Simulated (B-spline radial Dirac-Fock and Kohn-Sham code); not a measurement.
X-ray lines that fill the L1 vacancy in Ts

System: the free tennessine atom, 1s2 2s2 2p6 3s2 3p6 3d10 4s2 4p6 4d10 4f14 5s2 5p6 5d10 5f14 6s2 6p6 6d10 7s2 7p5 (predicted ground configuration).

The run's input, task.json:

```json
{"items": [{
  "Z": 117,
  "q": 0,
  "cfg": [[1, 0, 2], [2, 0, 2], [2, 1, 6], [3, 0, 2], [3, 1, 6], [3, 2, 10], [4, 0, 2], [4, 1, 6], [4, 2, 10], [4, 3, 14], [5, 0, 2], [5, 1, 6], [5, 2, 10], [5, 3, 14], [6, 0, 2], [6, 1, 6], [6, 2, 10], [7, 0, 2], [7, 1, 5]],
  "A": 294,
  "rrms": 6.1289,
  "do": ["binding", "quiet", "decay"],
  "holes": ["K", "L1", "L2", "L3", "M1", "M2", "M3", "M4", "M5", "N1", "N2", "N3", "N4", "N5", "N6", "N7"]
}]}
```

Launch: `python xray_run.py task.json out`

Level of theory: independent-particle rates on relativistic LDA orbitals of the hole state (multipoles up to L = 3, Coulomb Auger matrix elements, transition energies from Dirac-Fock); a radial B-spline solver.

```tsv
line	multipole	energy (eV)	width (meV)	share (%)
L1-L3	E1	14894.4	2190	22.5
L1-M1	M1	32738.4	1.52	0.0156
Lβ4 (L1-M2)	E1	33276.1	3690	37.9
Lβ3 (L1-M3)	E1	36668.3	973	9.99
L1-M4	E2	37516.5	277	2.84
L1-M5	E2	38056.4	397	4.07
Lγ2 (L1-N2)	E1	41666.6	1040	10.7
Lγ3 (L1-N3)	E1	42653.7	408	4.19
L1-N4	E2	43074.2	59.6	0.612
L1-N5	E2	43225.5	94.9	0.974
L1-N6	E3	43776.4	1.82	0.0187
L1-N7	E3	43820.5	2.10	0.0216
L1-O2	E1	44161.3	309	3.17
Lγ4 (L1-O3)	E1	44449.9	131	1.35
L1-O4	E2	44635.1	14.9	0.153
L1-O5	E2	44675.2	24.2	0.248
L1-P2	E1	44883.1	76.9	0.789
L1-P3	E1	–	30.4	0.312
L1-P4	E2	45015.4	2.51	0.0257
L1-P5	E2	45021.6	3.92	0.0403
L1-Q2	E1	45038.0	9.54	0.0979
L1-Q3	E1	45047.8	3.01	0.0309
```

The listed lines hold 100.0 % of the radiative rate. A dash stands for an energy that rests on an unreliable hole state. The radiative width is 9.75 eV in the length form and 9.87 eV in the velocity form; the two differ because the transition energies are not eigenvalue differences of the potential that gave the orbitals.

Values without a named source are computed, but for edge energies of neutral atoms, which are taken from tables.
